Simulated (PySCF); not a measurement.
Compound: ZrCp2Cl2, C10H10Cl2Zr (singlet state).
Geometry (PBE0-D3(BJ)/def2-SVP, Å), atoms numbered from 1 in this order:
```xyz
23
C10H10Cl2Zr angstrom
Zr     0.6845   -0.0034    0.0008
C     -1.3354    0.2206    1.4746
C     -0.4191    1.2067    1.9008
C      0.7011    0.5454    2.4725
C      0.4802   -0.8419    2.3851
C     -0.7677   -1.0509    1.7432
H     -2.3076    0.4038    1.0205
H     -0.5450    2.2851    1.8108
H      1.5913    1.0302    2.8682
H      1.1703   -1.6206    2.7025
H     -1.2207   -2.0181    1.5267
C     -1.1845   -0.6342   -1.5326
C     -0.0235   -1.1892   -2.1105
C      0.8182   -0.1243   -2.5179
C      0.1604    1.0906   -2.2199
C     -1.0676    0.7837   -1.5925
H     -2.0288   -1.1931   -1.1311
H      0.2076   -2.2496   -2.1933
H      1.8086   -0.2254   -2.9586
H      0.5559    2.0888   -2.3955
H     -1.8070    1.5063   -1.2496
Cl     2.2659    1.8213   -0.0018
Cl     2.2629   -1.8318   -0.0022
```

The calculation used PBE0-D3(BJ)/def2-SVP geometry optimisation, gas phase, def2 core potentials past Kr in PySCF 2.14.0.

Take the most abundant isotopes and a rigid rotor. The values belong to one conformer.

Task: Give the principal moments of inertia and the rotational constants in MHz.

Result: Ia = 728.94, Ib = 886.36, Ic = 921.69 u·Å²; 505379 MHz·u·Å²/I gives A = 693.3, B = 570.2, C = 548.3 MHz.

Task: What kind of rotor is it?

Result: An asymmetric top. Ray's parameter κ = (2B − A − C)/(A − C) = -0.698; −1 is the prolate and +1 the oblate limit.

Task: Is it planar, by Δ = Ic − Ia − Ib?

Result: Not planar: Δ = Ic − Ia − Ib = -693.61 u·Å². For a rigid frame Δ = −2 Σ m c², so Σ m c² = 346.80 u·Å² lies off the ab plane: 26.52 from hydrogen and 320.28 from heavier atoms. The atom farthest from that plane is 2.24 Å away.

Task: Which types of transition are allowed, and where do some lines up to J = 3 fall?

Result: The dipole components are |μa| = 0.04 D, |μb| = 4.57 D, |μc| = 0.04 D. Intensities carry the squares of the components, which stand as 0.00 : 1.00 : 0.00 (a : b : c). Some lines, for components of 0.1 D or more:

```tsv
type	branch	J(Ka,Kc)	MHz	lower level (cm⁻¹)
b	Q	3(2,1) ← 3(1,2)	351	0.230
b	Q	2(2,0) ← 2(1,1)	372	0.117
b	Q	2(2,1) ← 2(1,2)	435	0.115
b	Q	3(2,2) ← 3(1,3)	469	0.226
b	Q	3(3,0) ← 3(2,1)	659	0.242
b	Q	3(3,1) ← 3(2,2)	672	0.242
b	R	1(1,1) ← 0(0,0)	1242	0.000
b	R	2(0,2) ← 1(1,1)	2111	0.041
b	R	2(1,2) ← 1(0,1)	2338	0.037
b	R	2(2,1) ← 1(1,0)	2628	0.042
b	R	2(2,0) ← 1(1,1)	2653	0.041
b	R	3(1,2) ← 2(2,1)	3017	0.130
b	R	3(0,3) ← 2(1,2)	3241	0.115
b	R	3(1,3) ← 2(0,2)	3425	0.112
b	R	3(2,2) ← 2(1,1)	3725	0.117
b	R	3(2,1) ← 2(1,2)	3803	0.115
b	R	3(3,1) ← 2(2,0)	4025	0.130
b	R	3(3,0) ← 2(2,1)	4028	0.130
```

Task: Estimate the classical rotational partition function at 100 K, 200 K and 500 K.

Result: Point group C1, symmetry number σ = 1; q = (√π/σ)·√((kT/h)³/(ABC)), k/h = 20836.6 MHz/K: 362000 at 100 K, 1020000 at 200 K, 4050000 at 500 K.

PBE0-D3(BJ)/def2-SVP frequencies: not computed here. These are rigid-rotor constants of the computed structure; measured ground-state constants (B0) also hold zero-point vibration. Quadrupole hyperfine structure (35Cl) is left out.

Time: 15 min wall; peak memory 1.7 GiB. Hardware: an Arm Neoverse V2 with one thread, shared host with 96 logical CPUs at a one-minute load of 64. These figures are those of the optimisation.
